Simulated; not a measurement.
# One step, two centres

1,2-elimination, with the central atom changed down its group and all else kept; in the first member these bonds form or tighten: H–O; these break or loosen: Al–O, H–S.

Gas-phase electronic energies, without zero-point energy, by CCSD(T) at an estimated basis limit (MP2 extrapolated from triple and quadruple zeta, plus CCSD(T) − MP2 in triple zeta); the program, def2-TZVPP and QZVPP, frozen cores, on PBE0-D4/def2-TZVP structures. Extrapolation: Hartree–Fock as exp(−7.88 √X), correlation as X^−2.97. All energies, in kcal/mol, count from the reactant; the end structure is reached by relaxing down from the saddle. Brackets give SMILES, or, where every atom is bracketed, only which atoms are joined. Steps whose reference was doubtful or whose search ended elsewhere are left out.

| reactants | products | saddle | end structure | saddle by PBE0-D4/TZ |
| --- | --- | --- | --- | --- |
| CH₅AlOS ([CH3][Al]([OH])[SH]) | CH₃AlS ([CH3][Al][S]) + H₂O, still joined by a dative Al–O bond | ? | 32.85 | 33.40 |
| CH₅GaOS ([CH3][Ga]([OH])[SH]) | CH₃GaS ([CH3][Ga][S]) + H₂O, still joined by a dative Ga–O bond | 28.76 | 17.73 | 25.87 |

**Question.** What is the height of the saddle for CH₅AlOS ([CH3][Al]([OH])[SH])? (Judge from chemistry; the value comes from the calculation.)

**Answer.** Computed: 37.16 kcal/mol relative to the reactant, the higher of the two.

**Question.** How do the PBE0-D4 saddles lie against the coupled-cluster estimate?

**Answer.** Both lower, by 2.90 to 3.76 kcal/mol.

The T1 diagnostic stays at or below 0.015. The filled d shells of Ga are correlated in sets not built for that, so values that involve them are less sure.

For scale, one of the runs: CCSD(T)/def2-TZVPP, 222 basis functions, launched by `dft run in.yaml --threads 4 --pin off --events-out ev --progress --plain --max-ram 9574MiB`. Hardware: 4 CPU threads of an AMD EPYC, shared host. Wall time 3.6 min; peak host memory 3.4 GiB.
